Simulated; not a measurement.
Values are calculated unless marked as measured or tabulated.
Pm, 61 electrons, occupied as [Xe] 4f5 6s2. Code: a radial shooting solver on a logarithmic mesh with Libxc functionals. Model: Dirac Kohn-Sham, BLYP, spin-unpolarised, spherical densities, finite nucleus; open shells fill j = l - 1/2 first; Fermi nuclear charge, rms radius 4.962 fm.

Spin-orbit splittings of the eigenvalues, e(l+1/2) - e(l-1/2), with zeta = 2 splitting/(2l+1) and mean radii in bohr:

| shell | occ. | splitting (eV) | zeta (eV) | <r> j=l-1/2 | <r> j=l+1/2 |
|---|---|---|---|---|---|
| 2p | 6 | 560.4 | 373.6 | 0.08244 | 0.08896 |
| 3p | 6 | 112.7 | 75.11 | 0.2498 | 0.2624 |
| 3d | 10 | 24.42 | 9.769 | 0.2339 | 0.2378 |
| 4p | 6 | 24.62 | 16.41 | 0.6082 | 0.6368 |
| 4d | 10 | 4.372 | 1.749 | 0.6827 | 0.6930 |
| 4f | 5 | 0.4655 | 0.1330 | 1.066 | 1.092 |
| 5p | 6 | 3.270 | 2.180 | 1.633 | 1.730 |

Timing: the run behind this took 0.21 s on one thread (processor not recorded).
